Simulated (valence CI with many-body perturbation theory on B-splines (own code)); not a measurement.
## Sensitivity of CI+MBPT for Ts XIV

Calculated by valence CI with perturbative core correlation (CI+MBPT): four valence electrons over a frozen Dirac-Fock core [Rn] 5f14, a basis of 6 s, 6 p, 5 d, 5 f, 1 g functions for each j, with the one-electron correlation potential Σ1 (screened to all orders), the two-electron term Σ2, the three-electron term Σ3, Breit, model QED; selected single and double excitations, second order for the rest, scaled by the run's own slope (own B-spline code, finite nucleus).

No measured levels were compared; by estimate terms of the open shell hold to 2 to 4 % of their energy, and close levels can change places. Only levels of the ground parity were solved; by the run's estimate the other parity begins above the list, which can be wrong where configurations are misplaced. The start configuration was taken from a lighter ion of the sequence.

The reference run has the lowest level (6d3/2^4) J=0 and an ionisation energy of 229.455 eV. Its largest variational space holds 9994 state functions.

Levels are named by their leading jj configuration (3d3/2^4 stands for four electrons in 3d with j = 3/2), which in mixed levels can hold well under half, so a name can repeat and another be missing. Letters in brackets count levels of one name in rising energy.

Changed runs:
A. averaging of valence orbitals over low configurations on → off
B. correlating orbitals by l 3 3 3 3 1 → 1 5 3 3 0; natural orbitals for correlation on → off
C. size limit of the variational space 10000 → 3000; box radius (bohr) 12.024 → 4.24; second order for the rest on → off
D. correlating orbitals by l 3 3 3 3 1 → 0 0 0 0 0 (bad on purpose)

Excitation energies of the reference run in cm⁻¹, and shifts in cm⁻¹:

```tsv
Level	Reference	A	B	C	D
(6d3/2^3 6d5/2) J=1	55228	+20	-418	+34	-529
(6d3/2^3 6d5/2) J=4	71282	+19	+673	+190	+634
(6d3/2^3 6d5/2) J=2	71836	+17	+427	+161	+369
(6d3/2^3 6d5/2) J=3	76371	+15	+762	+174	+728
(6d3/2^2 6d5/2^2) J=0 [a]	122105	+30	-382	+1.6	-478
(6d3/2^2 6d5/2^2) J=2 [a]	122550	+28	+193	+123	+91
(6d3/2^2 6d5/2^2) J=4 [a]	126225	+37	+160	+130	+31
(6d3/2^2 6d5/2^2) J=3 [a]	127279	+35	+246	+132	+118
(6d3/2^2 6d5/2^2) J=5	133613	+37	+872	+92	+763
(6d3/2^2 6d5/2^2) J=1	136208	+24	+625	+98	+557
(6d3/2^2 6d5/2^2) J=6	138383	+40	+1238	+52	+1144
(6d3/2^2 6d5/2^2) J=3 [b]	141660	+27	+1256	+212	+1208
Ionisation energy (eV)	229.455	+0.0037	-0.100	+0.0027	-0.097
```

Timing: 5 timed runs behind this took 58 to 80 s of wall time each (median 77 s), on one thread of Arm Neoverse V1. The hosts were shared, so the times are rough.
